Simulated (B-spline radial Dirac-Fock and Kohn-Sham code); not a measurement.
# Form factor and incoherent scattering function of Cf⁷²⁺

System: californium as Cf⁷²⁺, 1s2 2s2 2p6 3s2 3p6 3d8.

Calculated with a radial B-spline solver, using Dirac-Fock orbitals of the configuration average with a finite nucleus. f₀ is the Fourier transform of the spherical electron density, S the Waller-Hartree incoherent function, and s = sin θ/λ. The electron scattering factor follows from the Mott-Bethe formula f_e = 0.023934 Å⁻¹·(Z − f₀)/s².

```csv
s (Å⁻¹),f₀,S,f_e (Å)
0,26.000,0.000,–
0.09,25.981,0.017,212.804
0.11,25.971,0.026,142.475
0.13,25.960,0.036,102.025
0.16,25.939,0.054,67.372
0.2,25.904,0.084,43.138
0.24,25.862,0.121,29.975
0.3,25.785,0.188,19.204
0.36,25.692,0.270,13.354
0.44,25.541,0.402,8.958
0.54,25.313,0.600,5.966
0.66,24.983,0.886,4.012
0.81,24.490,1.311,2.682
0.99,23.789,1.907,1.812
1.22,22.745,2.783,1.210
1.49,21.353,3.926,0.826
1.82,19.497,5.416,0.567
2.23,17.110,7.282,0.389
2.73,14.323,9.428,0.269
3.34,11.409,11.717,0.186
4.09,8.773,14.018,0.128
5.01,6.801,16.216,0.087
6.13,5.547,18.233,0.059
```

f₀ starts at the number of electrons, 26, and has fallen to half at s ≈ 3.01 Å⁻¹. The sum of ⟨r²⟩ over the electrons is 0.3255 bohr². For an ion f_e diverges as s goes to zero, because of the net charge.
